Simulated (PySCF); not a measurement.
An unknown shows these calculated signals:

¹H NMR (600 MHz, computed): δ 4.50 (d, 1H), 3.61 (s, 6H), 2.16 (m, 2H), 2.09 (m, 1H), 1.75 (m, 1H), 1.57 (m, 2H), 1.50 (m, 1H).

¹³C{¹H} NMR (computed): δ 51.1 (CH3), 24.8 (CH2), 22.5 (CH2), 21.5 (CH).

Theoretical values (PySCF 2.14.0 with density-fitted response routines): coordinates at the PBE0-D3(BJ)/def2-SVP level, shieldings: GIAO CAM-B3LYP/pcSseg-1. Equivalent nuclei averaged, one conformer, in vacuum, relativity neglected.

Scale: ¹H (31.33 ppm) and ¹³C (182.45 ppm) vs TMS (reference shieldings calculated alike).

Q: Which of these does the molecule contain: a Si–H bond, an N-methyl group, a carboxylic acid, an aldehyde?

A: 
- A Si–H bond: yes (δH 4.50 (d)).
- An N-methyl group: no.
- A carboxylic acid: no.
- An aldehyde: no.

The data belong to `CO[SiH](OC)C1CCC1`, C$_{6}$H$_{14}$O$_{2}$Si; they needn't prove each group on their own.

Carbon signals by region: 1 at 50–100 ppm, 3 below 50 ppm.

Shifts are as computed, not scaled to solution data. Of 1313 compounds with measured shifts, 239 miss one by over three times the rms of a fit or turn the order of signals round; such compounds aren't used in these exercises. No couplings were computed; multiplicities are counted from neighbouring protons, with m where these are inequivalent, close in shift, in a saturated or five-membered ring or joined by F or P, and br s for small geminal =CH2 splittings.

Timing: the CAM-B3LYP/pcSseg-1 NMR shielding run behind this (23 atoms in its input) took 76 s (wall time) on one thread of Arm Neoverse V1, with a peak memory of 1.3 GiB. The host was shared with other jobs.
